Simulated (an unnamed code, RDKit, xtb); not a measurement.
System: DABCO, C₆H₁₂N₂, net charge 0, singlet state. SMILES: C1CN2CCN1CC2

Atoms: C1, C2, N3, C4, C5, N6, C7, C8, H9, H10, H11, H12, H13, H14, H15, H16, H17, H18, H19, H20. Bonds: C1-C2, C1-N6, C1-H9, C1-H10, C2-N3, C2-H11, C2-H12, N3-C4, N3-C8, C4-C5, C4-H13, C4-H14, C5-N6, C5-H15, C5-H16, N6-C7, C7-C8, C7-H17, C7-H18, C8-H19, C8-H20.

Optimised bond lengths (Å) and angles (degrees) at several levels: GFN-FF with xtb; MMFF94 with RDKit; UFF with RDKit; GFN1-xTB with xtb; GFN2-xTB with xtb; B3LYP-D3(BJ)/def2-TZVP with the unnamed code.

```csv
coordinate,GFN-FF,MMFF94,UFF,GFN1-xTB,GFN2-xTB,B3LYP-D3(BJ)/def2-TZVP
C1-C2,1.533,1.554,1.550,?,1.548,1.559
C1-N6,1.489,1.490,1.480,?,1.458,1.467
C1-H9,1.095,1.097,1.113,?,1.092,1.092
N3-C4,1.480,1.490,1.480,?,1.458,1.467
C2-C1-N6,109.1,112.3,110.2,?,109.7,109.9
C2-C1-H9,111.8,109.8,110.1,?,111.5,111.4
N6-C1-H9,108.8,109.2,109.9,?,107.9,108.2
H9-C1-H10,106.6,106.3,106.7,?,108.2,107.6
C1-N6-C5,109.0,106.5,108.7,?,109.2,109.0
```

Q: What belongs in the gaps?

A: 
- C1-C2, GFN1-xTB: 1.541
- C1-N6, GFN1-xTB: 1.469
- C1-H9, GFN1-xTB: 1.094
- N3-C4, GFN1-xTB: 1.469
- C2-C1-N6, GFN1-xTB: 110.0
- C2-C1-H9, GFN1-xTB: 111.3
- N6-C1-H9, GFN1-xTB: 108.0
- H9-C1-H10, GFN1-xTB: 108.2
- C1-N6-C5, GFN1-xTB: 109.0
